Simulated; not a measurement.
# Molecular dynamics of F$_{3}$H$_{5}$Si$_{2}$

input.yaml

```yaml
crystal:
  periodic: [false, false, false]
  atoms:
    - { symbol: Si, position_ang: [-0.193236, -0.049507, -0.00414] }
    - { symbol: F, position_ang: [0.220711, -0.762752, 1.732928] }
    - { symbol: H, position_ang: [0.883069, 0.941755, 0.149704] }
    - { symbol: F, position_ang: [-1.058252, 0.592444, -1.233221] }
    - { symbol: F, position_ang: [0.194978, -1.466534, -0.640324] }
    - { symbol: Si, position_ang: [-2.503287, 0.216279, 1.020247] }
    - { symbol: H, position_ang: [-3.292692, -0.569524, 0.043498] }
    - { symbol: H, position_ang: [-2.922804, -0.159893, 2.404728] }
    - { symbol: H, position_ang: [-2.673809, 1.679643, 0.852522] }
    - { symbol: H, position_ang: [-0.889577, -0.421911, 1.588357] }
basis:
  gaussian: { orbitals: "6-31G*" }
hamiltonian:
  xc: r2scan
  dispersion: d4
md:
  timestep: 0.5
  n_steps: 200
  ensemble: nve
  temperature: 100.0
  initial_velocities: maxwell_boltzmann
  seed: 7244
```

Launched with:

```bash
$ dft run input.yaml --threads 2 --pin off --max-ram 3072MiB --backend cpu --events-out ev --progress --plain --runs-dir out
```

It starts at the highest image of a converged band. Of that band: Neighbouring images differ by up to 2.7 eV, so the band resolves the path poorly. A vibrational analysis at the climbing image gives one clearly imaginary mode, 891i cm⁻¹: a first-order saddle point.

Output, in part (step lines, the closing report, with atoms numbered from 0):

```
md step     0: t =     0.00 fs  T =   100.0 K  F+E_penalty+E_count = -23982.89071419 eV  E_kin = 0.103408 eV  conserved = -23982.78730619 eV  (26 SCF iters)
md step     1: t =     0.50 fs  T =    98.7 K  F+E_penalty+E_count = -23982.88936012 eV  E_kin = 0.102070 eV  conserved = -23982.78728988 eV  (31 SCF iters)
md step     2: t =     1.00 fs  T =    95.0 K  F+E_penalty+E_count = -23982.88553697 eV  E_kin = 0.098289 eV  conserved = -23982.78724802 eV  (31 SCF iters)
md step     3: t =     1.50 fs  T =    89.7 K  F+E_penalty+E_count = -23982.87990228 eV  E_kin = 0.092714 eV  conserved = -23982.78718809 eV  (31 SCF iters)
md step     4: t =     2.00 fs  T =    83.4 K  F+E_penalty+E_count = -23982.87340308 eV  E_kin = 0.086283 eV  conserved = -23982.78712003 eV  (31 SCF iters)
md step     5: t =     2.50 fs  T =    77.4 K  F+E_penalty+E_count = -23982.86710905 eV  E_kin = 0.080052 eV  conserved = -23982.78705662 eV  (31 SCF iters)
md step     6: t =     3.00 fs  T =    72.5 K  F+E_penalty+E_count = -23982.86201980 eV  E_kin = 0.075011 eV  conserved = -23982.78700893 eV  (31 SCF iters)
md step     7: t =     3.50 fs  T =    69.5 K  F+E_penalty+E_count = -23982.85888885 eV  E_kin = 0.071904 eV  conserved = -23982.78698514 eV  (31 SCF iters)
[... lines left out ...]
Total energy: -23983.48657633 eV, -881.3768750889 hartree
Atom 0 at    -0.599806     0.285306    -0.503536 Å, force    -1.258100    -0.389953     1.469272 eV/Å
Atom 1 at     0.797783    -1.243604     2.997910 Å, force    -0.024421     0.198045    -0.025272 eV/Å
Atom 2 at     0.410162     1.138748     0.149531 Å, force     0.302963     0.059011    -0.122263 eV/Å
Atom 3 at    -0.721737     0.682072    -2.042047 Å, force    -0.176514     0.285257    -0.316991 eV/Å
Atom 4 at    -0.147641    -1.261111    -0.512999 Å, force     0.172970     0.060341    -0.014421 eV/Å
Atom 5 at    -2.542096     0.106508     1.049982 Å, force     2.125227    -0.524606    -0.335792 eV/Å
Atom 6 at    -3.650148    -0.658651     0.503523 Å, force    -0.664600    -0.134223    -0.307792 eV/Å
Atom 7 at    -1.755498    -0.918217     1.879939 Å, force    -0.469786     0.569358    -0.047428 eV/Å
Atom 8 at    -2.953843     1.254777     1.906892 Å, force     0.035694     0.007911    -0.194931 eV/Å
Atom 9 at     0.701305    -2.114819     2.687463 Å, force    -0.043433    -0.131142    -0.104381 eV/Å
Dipole moment:    -0.128073    -0.095032     0.094709 e Å
```

The steps, from the saved trajectory:

```
time (fs)  T (K)  potential energy less start (eV)  conserved less start (meV/atom)
        0    100                             0.000                             0.00
        3     73                             0.029                             0.03
        6     82                             0.019                             0.01
        9     84                             0.017                             0.02
       12    102                            -0.002                             0.03
       15    175                            -0.078                             0.01
       18    233                            -0.137                             0.04
       21    365                            -0.274                             0.01
       24    496                            -0.410                             0.02
       27    637                            -0.555                             0.01
       30    779                            -0.702                            -0.01
       33    840                            -0.765                             0.01
       36    877                            -0.804                             0.00
       39    859                            -0.785                             0.01
       42    839                            -0.764                             0.02
       45    860                            -0.786                             0.01
       48    878                            -0.805                             0.02
       51    941                            -0.869                             0.00
       54    967                            -0.896                             0.01
       57    978                            -0.908                             0.01
       60    992                            -0.922                             0.00
       63    965                            -0.894                             0.02
       66    968                            -0.897                             0.00
       69    924                            -0.852                             0.01
       72    866                            -0.792                             0.02
       75    827                            -0.751                             0.01
       78    787                            -0.710                             0.03
       81    820                            -0.745                             0.00
       84    835                            -0.759                             0.02
       87    851                            -0.776                             0.01
       90    846                            -0.771                             0.00
       93    793                            -0.716                             0.02
       96    752                            -0.675                             0.01
       99    691                            -0.611                             0.02
```

The run went to its last step. The conserved energy stayed within 0.037 meV per atom of its start (net change 0.029 meV per atom), so the integration is sound. The kinetic energy rose, since the run started high on the potential surface and went downhill. It ends in pieces (F2H4Si2 + FH), so much of that is their flight and rotation, not heat. A run of 0.1 ps of so small a system gives no equilibrium averages. The orbitals stay closed-shell, which can raise the energy where a bond breaks towards radicals; this wasn't checked here.

Between its relaxed ends the band would form Si1–Si6, F2–H10 and break Si1–F2, Si6–H10. These pairs go: Si1–Si6 2.54 → 2.49 Å, F2–H10 1.17 → 0.93 Å, Si1–F2 1.92 → 4.07 Å, Si6–H10 1.83 → 4.26 Å. In the last frame they stand as after the step (other bonds may differ from the relaxed reactants and products). It ends as F2H4Si2 + FH. Pairs count as bonded within 1.25 times the sum of covalent radii (0.12 Å more for H–H).

Last frame:

```xyz
10
Properties=species:S:1:pos:R:3
Si -0.600 0.285 -0.503
F 0.798 -1.244 2.998
H 0.410 1.139 0.149
F -0.722 0.682 -2.042
F -0.148 -1.261 -0.513
Si -2.542 0.106 1.050
H -3.650 -0.659 0.503
H -1.756 -0.918 1.880
H -2.954 1.255 1.907
H 0.701 -2.115 2.688
```

The run took 12 min on 2 threads of Arm Neoverse V1, with other jobs on the host, peak memory 0.15 GiB.
